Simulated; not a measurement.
CH6B2GeO (`[GeH3][CH]1BOB1`). Total charge 0; spin multiplicity 1.

```json
{"atom": "Ge1", "x (Å)": "0.036", "y (Å)": "-1.502", "z (Å)": "-0.500"}
{"atom": "C2", "x (Å)": "0.184", "y (Å)": "0.452", "z (Å)": "-0.492"}
{"atom": "B3", "x (Å)": "0.795", "y (Å)": "0.990", "z (Å)": "0.845"}
{"atom": "O4", "x (Å)": "-0.387", "y (Å)": "1.155", "z (Å)": "1.570"}
{"atom": "B5", "x (Å)": "-0.980", "y (Å)": "1.128", "z (Å)": "0.307"}
{"atom": "H6", "x (Å)": "1.403", "y (Å)": "-2.121", "z (Å)": "-0.839"}
{"atom": "H7", "x (Å)": "-0.988", "y (Å)": "-1.936", "z (Å)": "-1.564"}
{"atom": "H8", "x (Å)": "-0.421", "y (Å)": "-1.989", "z (Å)": "0.884"}
{"atom": "H9", "x (Å)": "0.508", "y (Å)": "0.775", "z (Å)": "-1.479"}
{"atom": "H10", "x (Å)": "1.860", "y (Å)": "1.375", "z (Å)": "1.221"}
{"atom": "H11", "x (Å)": "-2.009", "y (Å)": "1.674", "z (Å)": "0.048"}
```

(1) List the harmonic frequencies (cm⁻¹, unscaled) at PBE0-D4/def2-TZVP. (An estimate is asked.)

(2) Is this a minimum?

(3) Give the ideal-gas thermochemistry at 298.15 K and 1 bar (rigid rotor, harmonic oscillator; point group Cs, symmetry number 1).

(4) And at 400, 500, 600, 800 and 1000 K?

## Answers

(1) The program gave: 91, 135, 161, 330, 522, 580, 581, 716, 789, 839, 877, 888, 896, 922, 932, 983, 1036, 1039, 1113, 1173, 1319, 2149, 2149, 2161, 2652, 2664, 3146.

(2) Yes, all 27 modes are real.

(3) Zero-point energy 184.5 kJ/mol; H(298) − E = 204.0 kJ/mol; entropy 338.5 J/(mol·K), of which translation 169.4, rotation 111.9, vibration 57.1; G(298) − E = 103.1 kJ/mol. Modes under 100 cm⁻¹ are hindered rotations or soft bends, so the harmonic entropy is rough.

(4) 
```json
{"T (K)": "400", "H − E (kJ/mol)": "216.1", "S (J/mol/K)": "373.0", "G − E (kJ/mol)": "66.8"}
{"T (K)": "500", "H − E (kJ/mol)": "230.3", "S (J/mol/K)": "404.7", "G − E (kJ/mol)": "27.9"}
{"T (K)": "600", "H − E (kJ/mol)": "246.3", "S (J/mol/K)": "433.9", "G − E (kJ/mol)": "-14.0"}
{"T (K)": "800", "H − E (kJ/mol)": "282.6", "S (J/mol/K)": "485.8", "G − E (kJ/mol)": "-106.1"}
{"T (K)": "1000", "H − E (kJ/mol)": "322.7", "S (J/mol/K)": "530.6", "G − E (kJ/mol)": "-207.9"}
```

Wall times of runs on this molecule (11 atoms): PBE0-D4/def2-TZVP relaxation, 17 s; PBE0-D4/def2-TZVP vibrational analysis, 98 s. They ran on 4 threads of Intel Xeon 6975P-C. The hosts were shared, and the program was a development build.
